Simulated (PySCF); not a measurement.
Al(H)2(Cl)(HOMe) (CH6AlClO), SMILES CO.[AlH2][Cl] (of its parts, which are bonded in the computed structure), neutral, multiplicity 1.

Geometry: PBE0-D3(BJ)/def2-SVP.

Method: B3LYP/def2-TZVP in PySCF.

Gas-phase values at a fixed geometry.

Q: Estimate the frontier levels, gap, dipole moment and polarisability. (The exact figures need the calculation; the answer reports its results.)

A: 
- highest occupied level: -7.36 eV
- lowest empty level: -0.73 eV
- orbital gap: 6.63 eV
- dipole moment: 5.82 D
- quadrupole, principal values (traceless, Buckingham form, about the centre of nuclear charge): -7.93, -3.00, 10.94 D·Å
- mean static polarisability: 57.4 bohr³ (8.51 Å³)
- polarisability, principal values: 52.0, 59.1, 61.1 bohr³
